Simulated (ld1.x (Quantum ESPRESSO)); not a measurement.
## PBE ultrasoft dataset for Hf, scalar-relativistic all-electron reference.

Input for ld1.x (Quantum ESPRESSO) 7.5:

```
&input
   title='Hf', zed=72., rel=1, dft='PBE', iswitch=3,
   config='[Xe] 4f14 5d2 6s0.5 6p0',
   nld=3, rlderiv=2.90, eminld=-5.0, emaxld=5.0, deld=0.02
 /
 &inputp
   pseudotype=3, tm=.true., lloc=-2, rcloc=2.15,
   nlcc=.true., new_core_ps=.true.,
   which_augfun='PSQ', rmatch_augfun_nc=.true.,
   file_pseudopw='Hf.UPF', file_wfcaegen='ae.wfc', file_wfcncgen='nc.wfc', file_beta='beta', file_chi='chi', file_wfcusgen='us.wfc'
 /
6
6S  1  0   0.50   0.00  2.30  2.65  0.0
6S  1  0   0.00  -0.05  2.30  2.65  0.0
5P  2  1   6.00   0.00  1.80  2.40  0.0
6P  3  1   0.00   0.00  1.80  2.40  0.0
5D  3  2   2.00   0.00  1.95  2.25  0.0
5D  3  2   0.00   0.50  1.95  2.25  0.0
 &test
   configts(1)='5p6 5d2 6s0.5 6p0'
 /
```

Command:

```bash
ld1.x < Hf.in > Hf.out
```

The program printed (shortened: banner, matrices, multipoles, cross overlaps and the repeated all-electron block are left out):

```
Program LD1 v.7.5
     --------------------------- All-electron run ----------------------------

     Hf
     scalar relativistic calculation

     atomic number is 72.00
     dft =PBE   lsd =0 sic =0 latt =0  beta=0.20 tr2=1.0E-14
     Exchange-correlation= PBE
                           (   1   4   3   4   0   0   0)
     mesh =1271 r(mesh) =  99.31870 a.u. xmin = -7.00 dx = 0.01250
     1 Ry =  13.60569312 eV, c = 137.03599908

     n l     nl                  e(Ry)          e(Ha)          e(eV)
     1 0     1S 1( 2.00)     -4799.4159     -2399.7080    -65299.3802
     2 0     2S 1( 2.00)      -821.4454      -410.7227    -11176.3336
     2 1     2P 1( 6.00)      -721.3158      -360.6579     -9814.0009
     3 0     3S 1( 2.00)      -187.7861       -93.8930     -2554.9599
     3 1     3P 1( 6.00)      -157.8778       -78.9389     -2148.0363
     4 0     4S 1( 2.00)       -38.4710       -19.2355      -523.4246
     4 1     4P 1( 6.00)       -28.6610       -14.3305      -389.9533
     3 2     3D 1(10.00)      -122.5021       -61.2511     -1666.7264
     5 0     5S 1( 2.00)        -5.7238        -2.8619       -77.8758
     5 1     5P 1( 6.00)        -3.4132        -1.7066       -46.4385
     4 2     4D 1(10.00)       -15.9890        -7.9945      -217.5420
     4 3     4F 1(14.00)        -2.0358        -1.0179       -27.6988
     5 2     5D 1( 2.00)        -0.9440        -0.4720       -12.8434
     6 0     6S 1( 0.50)        -1.0406        -0.5203       -14.1578
     6 1     6P 1( 0.00)        -0.6697        -0.3348        -9.1115

     final scf error:  1.9E-15 reached in  37 iterations

     Etot =  -30155.395546 Ry,  -15077.697773 Ha, -410285.057801 eV

     Ekin =   33045.582229 Ry,   16522.791115 Ha,  449608.050880 eV
     Encl =  -74342.021008 Ry,  -37171.010504 Ha,-1011474.723981 eV
     Eh   =   11755.697587 Ry,    5877.848794 Ha,  159944.413817 eV
     Exc  =    -614.654354 Ry,    -307.327177 Ha,   -8362.798518 eV

     normalization and overlap integrals

     s(1S/1S) =  1.000000  <r> =   0.0190  <r2> =    0.0005  r(max) =   0.0120
     s(2S/2S) =  1.000000  <r> =   0.0804  <r2> =    0.0076  r(max) =   0.0679
     s(2P/2P) =  1.000000  <r> =   0.0717  <r2> =    0.0063  r(max) =   0.0556
     s(3S/3S) =  1.000000  <r> =   0.2086  <r2> =    0.0498  r(max) =   0.1917
     s(3P/3P) =  1.000000  <r> =   0.2085  <r2> =    0.0504  r(max) =   0.1893
     s(4S/4S) =  1.000000  <r> =   0.4682  <r2> =    0.2475  r(max) =   0.4375
     s(4P/4P) =  1.000000  <r> =   0.4976  <r2> =    0.2818  r(max) =   0.4599
     s(3D/3D) =  1.000000  <r> =   0.1890  <r2> =    0.0419  r(max) =   0.1550
     s(5S/5S) =  1.000000  <r> =   1.1350  <r2> =    1.4498  r(max) =   1.0109
     s(5P/5P) =  1.000000  <r> =   1.3401  <r2> =    2.0412  r(max) =   1.1599
     s(4D/4D) =  1.000000  <r> =   0.5351  <r2> =    0.3323  r(max) =   0.4716
     s(4F/4F) =  1.000000  <r> =   0.6768  <r2> =    0.5936  r(max) =   0.4542
     s(5D/5D) =  1.000000  <r> =   2.1894  <r2> =    5.7132  r(max) =   1.6460
     s(6S/6S) =  1.000000  <r> =   3.0985  <r2> =   10.7872  r(max) =   2.7138
     s(6P/6P) =  1.000000  <r> =   3.9691  <r2> =   17.7104  r(max) =   3.4845

     ------------------------ End of All-electron run ------------------------

     --------------------- Generating US pseudopotential ---------------------

      Generating local potential from pseudized AE potential:
      Matching radius rcloc =   2.1500
      Enforcing V''(0)=0 (lloc=-2)

      Local pseudo, rcloc= 2.167 Estimated cut-off energy=     6.80 Ry

      Computing core charge for nlcc:

       r > 1.00 : true rho core
      Core charge pseudized with two Bessel functions
      Integrated core pseudo-charge :  22.30
      Wfc-us  6S rcutus= 2.647  Estimated cut-off energy=     6.26 Ry
      Wfc-us  6S rcutus= 2.647  Estimated cut-off energy=     7.74 Ry
      Wfc-us  5P rcutus= 2.395  Estimated cut-off energy=    15.22 Ry
      Wfc-us  6P rcutus= 2.395  Estimated cut-off energy=    28.67 Ry
      Wfc-us  5D rcutus= 2.278  Estimated cut-off energy=    22.04 Ry
      Wfc-us  5D rcutus= 2.278  Estimated cut-off energy=    32.30 Ry

     Q pseudized with Bessel functions
     Expected ecutrho=     112.3786 due to l1=  1   l2=  1

     ------------------- End of pseudopotential generation -------------------

     Computing logarithmic derivative in   2.90695
     Computing logarithmic derivative in   2.90695
     Computing the partial wave expansion
     R is outside the sphere for l=    0 j= 0.00
     R is outside the sphere for l=    0 j= 0.00
     R is outside the sphere for l=    1 j= 0.00
     R is outside the sphere for l=    1 j= 0.00
     R is outside the sphere for l=    2 j= 0.00
     R is outside the sphere for l=    2 j= 0.00

     ---------------------- Testing the pseudopotential ----------------------

     Hf
     scalar relativistic calculation

     atomic number is 72.00   valence charge is 10.00
     dft =PBE   lsd =0 sic =0 latt =0  beta=0.20 tr2=1.0E-14
     mesh =1271 r(mesh) =  99.31870 xmin = -7.00 dx = 0.01250

     n l     nl             e AE (Ry)        e PS (Ry)    De AE-PS (Ry)
     2 1     5P   1( 6.00)       -3.41317       -3.41317       -0.00000
     3 2     5D   1( 2.00)       -0.94397       -0.94397        0.00000
     1 0     6S   1( 0.50)       -1.04058       -1.04058        0.00000
     3 1     6P   1( 0.00)       -0.66968       -0.66968       -0.00000

     eps = 1.6E-15  iter =  3

     Etot =  -30155.395546 Ry,  -15077.697773 Ha, -410285.057801 eV
     Etotps =  -123.048628 Ry,     -61.524314 Ha,   -1674.161878 eV

     Ekin =      15.323600 Ry,       7.661800 Ha,     208.488204 eV
     Encl =    -101.014377 Ry,     -50.507189 Ha,   -1374.370615 eV
     Ehrt =      40.832624 Ry,      20.416312 Ha,     555.556149 eV
     Ecxc =     -73.033190 Ry,     -36.516595 Ha,    -993.667175 eV
     (Ecc =     -60.554697 Ry,     -30.277349 Ha,    -823.888625 eV)
     Epseu=      -5.157285 Ry,      -2.578643 Ha,     -70.168441 eV

     ---------------------- End of pseudopotential test ----------------------
```

Generation and configuration tests took about 2.1 s on one core of a shared server CPU.
